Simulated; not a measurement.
B(F)3(HOMe) (CH4BF3O), SMILES CO.FB(F)F (of its parts, which are bonded in the computed structure), neutral, multiplicity 1.

Coordinates come from a r2SCAN-D4/def2-SVP optimisation. The structure was generated by enumeration; whether it is a known compound was not checked.

Two levels are set side by side: PBE/def2-SVPD and CAM-B3LYP/def2-SVPD. Energy differences of separate SCF runs at the same geometry; the states with an electron removed or added have multiplicity 2 and 2. Differences are taken from unrounded values.

| quantity | PBE |
|---|---|
| vertical ionisation energy (eV) | 11.97 |
| vertical singlet–triplet gap (eV) | 7.64 |

These are the PBE values. What does CAM-B3LYP give? (The exact figures need the calculation; the answer reports its results.)


```
quantity                           CAM-B3LYP  PBE minus CAM-B3LYP
---------------------------------  ---------  -------------------
vertical ionisation energy (eV)        13.15                -1.18
vertical singlet–triplet gap (eV)       8.41                -0.77
```
